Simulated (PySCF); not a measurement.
A mixed set of molecules. The calculation used TDDFT PBE0/def2-SVPD, vertical, gas phase, core orbitals frozen in the response (PySCF 2.14.0, density-fitted response routines). Geometries: GFN2-xTB; one conformer of each isolated species. Triplets are in the Tamm–Dancoff approximation.

Question: Rank by computed LUMO energy, lowest first.
A. `N#C[C@H]([SiH3])CO[SiH3]`
B. `[SiH3]SCc1cccs1`
C. `CC(C)(C)[SiH3]`
D. `O=CN1[SiH2]CC[SiH2]1`
E. `O=CC(F)F`
F. `N#CC1=CC=CS1`
G. `CCC[SiH2]C`
H. `C#CC1=CSN=C1`

Answer: E (-2.03 eV), F (-1.86 eV), H (-1.45 eV), B (-0.81 eV), A (-0.32 eV), D (-0.12 eV), C (0.46 eV), G (0.66 eV).

```csv
SMILES,LUMO (eV),HOMO (eV),α (au),first f ≥ 0.01 (nm),f (S1),S1 mainly
O=CC(F)F,-2.03,-8.50,30.3,150,0.000,H→L (99%)
N#Cc1cccs1,-1.86,-7.55,78.9,242,0.209,H→L (90%)
C#Cc1cnsc1,-1.45,-7.25,81.4,243,0.187,H→L (92%)
[SiH3]SCc1cccs1,-0.81,-6.58,121.4,255,0.065,H→L (82%)
N#C[C@H]([SiH3])CO[SiH3],-0.32,-8.59,95.0,165,0.003,H-1→L (50%)
O=CN1[SiH2]CC[SiH2]1,-0.12,-7.70,92.8,188,0.001,H→L (86%)
CC(C)(C)[SiH3],0.46,-7.91,77.9,155,0.003,H→L (99%)
CCC[SiH2]C,0.66,-8.17,77.8,161,0.017,H→L (96%)
```

H and L stand for HOMO and LUMO.

Timing: 8 timed runs behind this (TDDFT PBE0/def2-SVPD; inputs of 7 to 17 atoms) took 7.3 s to 1.8 min of wall time each (median 28 s), on one thread of various Arm Neoverse and Intel Xeon processors (where recorded). Some hosts were shared with other jobs.
